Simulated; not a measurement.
**Nudged elastic band run: BFH₅NO**

input.yaml

```yaml
crystal:
  periodic: [false, false, false]
  atoms:
    - { symbol: B, position_ang: [-0.453415, 0.133147, -0.271216] }
    - { symbol: O, position_ang: [-0.577188, 0.448737, 1.059631] }
    - { symbol: H, position_ang: [-1.28489, 0.031403, 1.526005] }
    - { symbol: H, position_ang: [0.441054, 0.653483, -0.872296] }
    - { symbol: "N", position_ang: [-1.321591, -0.753914, -0.917451] }
    - { symbol: H, position_ang: [-2.088856, -1.222853, -0.481601] }
    - { symbol: H, position_ang: [-1.219307, -0.972533, -1.885814] }
    - { symbol: F, position_ang: [0.916543, 2.310095, 2.327912] }
    - { symbol: H, position_ang: [0.42025, 1.674835, 1.90293] }
basis:
  gaussian: { orbitals: def2-SVP }
hamiltonian:
  xc: hf
neb:
  order_check: false
  images: 5
  f_tol: 0.05
  max_iterations: 60
  final_atoms:
    - { symbol: B, position_ang: [-0.05756819, 0.37406369, -0.56173473] }
    - { symbol: O, position_ang: [-0.28285145, 0.35937842, 2.52245338] }
    - { symbol: H, position_ang: [-1.22679818, 0.31984849, 2.55421747] }
    - { symbol: H, position_ang: [1.03589515, -0.10515383, -0.5294013] }
    - { symbol: "N", position_ang: [-1.15698081, -0.31074239, -1.06475735] }
    - { symbol: H, position_ang: [-1.09719616, -1.24859715, -1.39937357] }
    - { symbol: H, position_ang: [-2.06997173, 0.09267806, -1.11737809] }
    - { symbol: F, position_ang: [-0.22458414, 1.62987184, -0.13148043] }
    - { symbol: H, position_ang: [-0.08734449, 1.19105287, 2.11555461] }
  initial_path:
    images:
      - { positions_ang: [[-0.453415, 0.133147, -0.271216], [-0.577188, 0.448737, 1.059631], [-1.28489, 0.031403, 1.526005], [0.441054, 0.653483, -0.872296], [-1.321591, -0.753914, -0.917451], [-2.088856, -1.222853, -0.481601], [-1.219307, -0.972533, -1.885814], [0.916543, 2.310095, 2.327912], [0.42025, 1.674835, 1.90293]] }
      - { positions_ang: [[-0.28867211, 0.09755419, -0.15442984], [-0.41458109, 0.40139725, 1.31034969], [-1.1860862, 0.01538925, 1.73032854], [0.66313192, 0.45100149, -0.73096582], [-1.29229232, -0.58466138, -0.86488633], [-2.00016055, -1.18376801, -0.50933354], [-1.31829113, -0.50605214, -1.76668154], [0.49407266, 2.06677188, 1.65766599], [0.17547883, 1.54476746, 1.71605285]] }
      - { positions_ang: [[-0.12392923, 0.06196138, -0.03764367], [-0.25197418, 0.35405751, 1.56106838], [-1.0872824, -0.00062449, 1.93465207], [0.88520984, 0.24851999, -0.58963564], [-1.26299364, -0.41540876, -0.81232166], [-1.91146511, -1.14468302, -0.53706609], [-1.41727526, -0.03957129, -1.64754908], [0.07160233, 1.82344877, 0.98741998], [-0.06929234, 1.41469992, 1.5291757]] }
      - { positions_ang: [[0.04081366, 0.02636857, 0.07914249], [-0.08936728, 0.30671776, 1.81178708], [-0.98847861, -0.01663824, 2.13897561], [1.10728776, 0.04603848, -0.44830547], [-1.23369496, -0.24615614, -0.75975699], [-1.82276966, -1.10559803, -0.56479863], [-1.51625939, 0.42690957, -1.52841662], [-0.35086801, 1.58012565, 0.31717398], [-0.31406351, 1.28463238, 1.34229855]] }
      - { positions_ang: [[0.00801971, 0.14226694, -0.13448325], [-0.153862, 0.32427131, 2.04867584], [-1.06791846, 0.095524, 2.27738956], [1.08349022, -0.00435895, -0.47533741], [-1.20812358, -0.26768489, -0.86142378], [-1.58091183, -1.1532644, -0.84299028], [-1.70083017, 0.31549907, -1.39140377], [-0.30877338, 1.59670772, 0.16762251], [-0.2384905, 1.25343921, 1.60005057]] }
      - { positions_ang: [[-0.02477424, 0.25816532, -0.34810899], [-0.21835673, 0.34182487, 2.28556461], [-1.14735832, 0.20768625, 2.41580352], [1.05969269, -0.05475639, -0.50236936], [-1.18255219, -0.28921364, -0.96309057], [-1.339054, -1.20093078, -1.12118192], [-1.88540095, 0.20408856, -1.25439093], [-0.26667876, 1.61328978, 0.01807104], [-0.1629175, 1.22224604, 1.85780259]] }
      - { positions_ang: [[-0.05756819, 0.37406369, -0.56173473], [-0.28285145, 0.35937842, 2.52245338], [-1.22679818, 0.31984849, 2.55421747], [1.03589515, -0.10515383, -0.5294013], [-1.15698081, -0.31074239, -1.06475735], [-1.09719616, -1.24859715, -1.39937357], [-2.06997173, 0.09267806, -1.11737809], [-0.22458414, 1.62987184, -0.13148043], [-0.08734449, 1.19105287, 2.11555461]] }
```

Launched with:

```bash
$ dft run input.yaml --threads 1 --pin off --max-ram 2048MiB --backend cpu --events-out ev --progress --plain --runs-dir out
```

Output, in part (warnings, iteration lines, the closing report on the highest movable image, with atoms numbered from 0):

```
NEB end point (image 0): max|allowed force component| = 2.135e-2 eV/Å (the criterion of neb.relax_end_points is 1.000e-2)
NEB end point (image 6): max|allowed force component| = 1.771e-2 eV/Å (the criterion of neb.relax_end_points is 1.000e-2)
NEB iter   1: max|band force component| = 5.814e1 eV/Å  barrier→ = 10.6354 eV  barrier← = 10.7525 eV  Δτ_max = 0.2000 Å  (246 SCF iters)
NEB iter   2: max|band force component| = 9.768e0 eV/Å  barrier→ = 3.1691 eV  barrier← = 3.2862 eV  Δτ_max = 0.2000 Å  (168 SCF iters)
NEB iter   3: max|band force component| = 5.539e0 eV/Å  barrier→ = 2.0676 eV  barrier← = 2.1847 eV  Δτ_max = 0.1989 Å  (160 SCF iters)
NEB iter   4: max|band force component| = 2.578e0 eV/Å  barrier→ = 1.9358 eV  barrier← = 2.0529 eV  Δτ_max = 0.2000 Å  (164 SCF iters)
NEB iter   5: max|band force component| = 6.423e0 eV/Å  barrier→ = 1.8011 eV  barrier← = 1.9182 eV  Δτ_max = 0.1003 Å  (167 SCF iters)
NEB iter   6: max|band force component| = 1.899e0 eV/Å  barrier→ = 1.7837 eV  barrier← = 1.9009 eV  Δτ_max = 0.1505 Å  (167 SCF iters)
NEB iter   7: max|band force component| = 8.530e-1 eV/Å  barrier→ = 1.7554 eV  barrier← = 1.8726 eV  Δτ_max = 0.2000 Å  (171 SCF iters)
NEB iter   8: max|band force component| = 5.579e-1 eV/Å  barrier→ = 1.6864 eV  barrier← = 1.8035 eV  CI = image 3  Δτ_max = 0.1961 Å  (171 SCF iters)
NEB iter   9: max|band force component| = 1.089e0 eV/Å  barrier→ = 1.6756 eV  barrier← = 1.7927 eV  CI = image 3  Δτ_max = 0.0999 Å  (169 SCF iters)
NEB iter  10: max|band force component| = 3.558e-1 eV/Å  barrier→ = 1.6666 eV  barrier← = 1.7837 eV  CI = image 3  Δτ_max = 0.0740 Å  (170 SCF iters)
NEB iter  11: max|band force component| = 1.410e-1 eV/Å  barrier→ = 1.6658 eV  barrier← = 1.7829 eV  CI = image 3  Δτ_max = 0.0269 Å  (167 SCF iters)
NEB iter  12: max|band force component| = 8.958e-2 eV/Å  barrier→ = 1.6636 eV  barrier← = 1.7807 eV  CI = image 3  Δτ_max = 0.0089 Å  (177 SCF iters)
NEB iter  13: max|band force component| = 1.009e-1 eV/Å  barrier→ = 1.6616 eV  barrier← = 1.7787 eV  CI = image 3  Δτ_max = 0.0335 Å  (169 SCF iters)
NEB iter  14: max|band force component| = 7.005e-2 eV/Å  barrier→ = 1.6611 eV  barrier← = 1.7782 eV  CI = image 3  Δτ_max = 0.0118 Å  (160 SCF iters)
NEB iter  15: max|band force component| = 8.479e-2 eV/Å  barrier→ = 1.6609 eV  barrier← = 1.7780 eV  CI = image 3  Δτ_max = 0.0059 Å  (158 SCF iters)
NEB iter  16: max|band force component| = 5.942e-2 eV/Å  barrier→ = 1.6606 eV  barrier← = 1.7777 eV  CI = image 3  Δτ_max = 0.0059 Å  (151 SCF iters)
NEB iter  17: max|band force component| = 2.446e-2 eV/Å  barrier→ = 1.6606 eV  barrier← = 1.7777 eV  CI = image 3  Δτ_max = 0.0000 Å  (379 SCF iters)
Total energy: -6971.22734470 eV, -256.1878796502 hartree
Atom 0 at    -0.091062     0.246460     0.042128 Å, force    -0.000592     0.008060     0.000120 eV/Å
Atom 1 at    -0.098265     0.100072     1.558156 Å, force    -0.005879     0.003692    -0.003010 eV/Å
Atom 2 at    -0.810598    -0.428820     1.889392 Å, force     0.001827    -0.007547     0.006793 eV/Å
Atom 3 at     0.997691     0.245411    -0.442119 Å, force     0.000680    -0.000356     0.002842 eV/Å
Atom 4 at    -1.191805    -0.356918    -0.628579 Å, force    -0.000528    -0.002061    -0.013302 eV/Å
Atom 5 at    -2.131388    -0.183456    -0.329649 Å, force     0.004921     0.004872     0.002047 eV/Å
Atom 6 at    -1.138888    -0.444807    -1.622899 Å, force    -0.002825    -0.002157     0.006981 eV/Å
Atom 7 at    -0.392796     1.911136     0.484988 Å, force    -0.001342    -0.006915    -0.000704 eV/Å
Atom 8 at    -0.310289     1.213322     1.436682 Å, force     0.003737     0.002412    -0.001767 eV/Å
Dipole moment:    -0.474106    -0.390219     0.206056 e Å
```

It converged. Neighbouring images differ by up to 1.6 eV, so the band resolves the path poorly. A vibrational analysis at the climbing image gives one clearly imaginary mode, 1444i cm⁻¹: a first-order saddle point. The orbitals stay closed-shell, which can raise the energy where a bond breaks towards radicals; this wasn't checked here.

Final band (atoms are numbered from 1 in the order of the input):

```json
{"image": "0", "path coordinate (Å)": "0.00", "energy (eV)": "0.00", "B1–O2 (Å)": "1.37", "F8–H9 (Å)": "0.91", "B1–F8 (Å)": "3.66"}
{"image": "1", "path coordinate (Å)": "1.26", "energy (eV)": "0.02", "B1–O2 (Å)": "1.37", "F8–H9 (Å)": "0.91", "B1–F8 (Å)": "3.41"}
{"image": "2", "path coordinate (Å)": "2.53", "energy (eV)": "0.09", "B1–O2 (Å)": "1.38", "F8–H9 (Å)": "0.91", "B1–F8 (Å)": "2.93"}
{"image": "3", "path coordinate (Å)": "3.79", "energy (eV)": "1.66", "B1–O2 (Å)": "1.52", "F8–H9 (Å)": "1.18", "B1–F8 (Å)": "1.75"}
{"image": "4", "path coordinate (Å)": "5.10", "energy (eV)": "0.78", "B1–O2 (Å)": "1.89", "F8–H9 (Å)": "2.15", "B1–F8 (Å)": "1.36"}
{"image": "5", "path coordinate (Å)": "6.41", "energy (eV)": "0.11", "B1–O2 (Å)": "2.51", "F8–H9 (Å)": "2.54", "B1–F8 (Å)": "1.34"}
{"image": "6", "path coordinate (Å)": "7.72", "energy (eV)": "-0.12", "B1–O2 (Å)": "3.09", "F8–H9 (Å)": "2.29", "B1–F8 (Å)": "1.34"}
```

The run took 77 s on 1 thread of Arm Neoverse V2 (shared host), peak memory 0.14 GiB.
